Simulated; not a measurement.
Basis sets compared for [Cu(CO)4]+ (CuC4O4⁺). Charge 1, multiplicity 1. Geometry PBE0-D4/def2-SVP. The program on 4 threads of Arm Neoverse N1 on a shared host; times are rough, and most runs start from earlier orbitals.

```xyz
9

Cu    0.0018    0.0021   -0.0019
C     0.5016   -0.2039    1.9240
O     0.7759   -0.3234    3.0037
C    -0.1184    1.9453   -0.4554
O    -0.1850    3.0350   -0.7071
C    -1.7691   -0.8701   -0.3214
O    -2.7606   -1.3601   -0.5004
C     1.3891   -0.8684   -1.1483
O     2.1646   -1.3565   -1.7931
```

```
           level  functions  energy (Eh)  HOMO (eV)  LUMO (eV)  wall time
 PBE-D4/def2-SVP        143   -2092.3320     -12.39      -7.53      2.2 s
PBE0-D4/def2-SVP        143   -2092.3015     -14.04      -6.46      3.5 s
```

(1) Estimate the rows for PBE-D4/def2-TZVP, PBE0-D4/def2-TZVP (with forces).

## Answers

(1) 
```csv
level,functions,energy (Eh),HOMO (eV),LUMO (eV),wall time
PBE-D4/def2-TZVP,293,-2093.1060,-12.48,-7.63,5 s
PBE0-D4/def2-TZVP (with forces),293,-2093.0699,-14.07,-6.54,16 s
```
